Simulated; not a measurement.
A set of 12 reactions (atomization), with CCSD(T)/CBS values in kJ/mol:

| reaction | ΔE |
| --- | --- |
| `[OH][Sn]([OH])([F])[F]` → 2 F• + 2 H• + 2 O• + Sn• | 2493.1 |
| `OB1CC1Br` → B• + Br• + 2 C• + 4 H• + O• | 3518.2 |
| `Cl[SiH]1O[SiH2]1` → Cl• + 3 H• + O• + 2 Si• | 2312.0 |
| `N=C[SiH2]F` → C• + F• + 4 H• + N• + Si• | 2950.7 |
| `O=CC=O` → 2 C• + 2 H• + 2 O• | 2644.6 |
| `NC1=CSC1` → 3 C• + 5 H• + N• + S• | 3949.1 |
| `C[CH2][Ga@-]1([Cl])[Br+][Ga@-]([Cl])([CH2]C)[Br+]1` → 2 Br• + 4 C• + 2 Cl• + 2 Ga• + 10 H• | 7096.1 |
| `B[SiH]1BO1` → 2 B• + 4 H• + O• + Si• | 2799.7 |
| `C[C@H]1B[Si@@H]1F` → B• + 2 C• + F• + 6 H• + Si• | 4116.1 |
| `Brc1ccsc1` → Br• + 4 C• + 3 H• + S• | 3884.3 |
| `C[O][Al]([CH3])[OH]` → Al• + 2 C• + 7 H• + 2 O• | 4627.6 |
| `C=[N][GeH]([F])[Cl]` → C• + Cl• + F• + Ge• + 3 H• + N• | 2837.8 |

Isolated molecules relaxed with PBE0-D4/def2-TZVP; ΔE leaves out vibrations. CCSD(T)/CBS is the MP2 limit (def2-TZVPP, def2-QZVPP) plus CCSD(T) − MP2 in def2-TZVPP, frozen cores. Small cases extrapolate CCSD(T) itself. DFT in def2-TZVPP. B3LYP here is the variant with VWN-RPA as its local correlation; programs differ in this. No spin–orbit coupling; open shells (•) take unrestricted orbitals. Spin–orbit coupling would lower the free atoms: a little for Al, B, C, Cl, F, O, S, Si; clearly for Br, Ga, Ge; strongly for Sn. Elements past krypton have def2 core potentials. For Br, Ga, Ge, Sn outer-core shells are correlated without core-valence functions, so the limit isn't a true one: a few kJ/mol of doubt a bond, and 10 to 20 or more in all where bonds break to atoms. Scalar relativity is left out up to krypton. Each species was taken in one conformer, which may not be the lowest.

Problem. Give the mean, mean absolute and largest difference (level minus CCSD(T)/CBS, kJ/mol) for: PBE-D4, B3LYP-D4, ωB97X-V, B2PLYP, PBE, PBE0, HF/def2-TZVPP, MP2/def2-TZVPP, SCS-MP2/def2-TZVPP, CCSD(T)/def2-TZVPP, HF/def2-QZVPP, MP2/def2-QZVPP, MP2/CBS(def2), CCSD/CBS(def2). (Estimate.)

Solution. The program gave:
```csv
level,mean,mean absolute,largest
PBE-D4,88.9,88.9,195.0
B3LYP-D4,-16.5,26.5,-94.9
ωB97X-V,4.5,16.4,-36.1
B2PLYP,-46.0,46.0,-152.8
PBE,66.0,70.4,165.2
PBE0,-12.7,43.7,-113.6
HF/def2-TZVPP,-1032.5,1032.5,-1775.5
MP2/def2-TZVPP,-8.4,23.2,46.4
SCS-MP2/def2-TZVPP,-48.9,48.9,-109.4
CCSD(T)/def2-TZVPP,-100.5,100.5,-150.6
HF/def2-QZVPP,-1026.7,1026.7,-1778.2
MP2/def2-QZVPP,51.4,51.4,111.3
MP2/CBS(def2),92.2,92.2,157.6
CCSD/CBS(def2),-67.4,67.4,-108.4
```

The largest T1 diagnostic in the set is 0.021, for `B[SiH]1BO1` (customary mark 0.02).

CCSD(T)/CBS is a level of theory with its own doubt, and the functionals carry their triple-zeta basis error, so these figures describe this set and don't rank the functionals.

Wall times of runs on species here (6 to 20 atoms): PBE-D4/def2-TZVPP single point (12 runs), 0.45 to 3.4 s each on 2 to 11 threads, plus one NVIDIA H100 GPU for one of the runs; B3LYP-D4/def2-TZVPP single point (12 runs), 0.6 to 7.5 s each on 2 to 11 threads, plus one NVIDIA H100 GPU for one of the runs; wB97X-V/def2-TZVPP single point (12 runs), 1.2 to 12 s each on 2 to 11 threads, plus one NVIDIA H100 GPU for one of the runs; PBE0-D4/def2-TZVP relaxation (12 runs), 2.5 to 75 s each on 2 to 11 threads, plus one NVIDIA H100 GPU for one of the runs; CCSD(T)/def2-TZVPP single point (12 runs), 4 s to 5.6 min each on 2 to 11 threads, plus one NVIDIA H100 GPU for one of the runs; CCSD(T)/def2-QZVPP single point, 2.5 min on 4 threads. They ran on various AMD EPYC, Arm Neoverse and Intel Xeon processors. The hosts were shared, and the program was a development build.
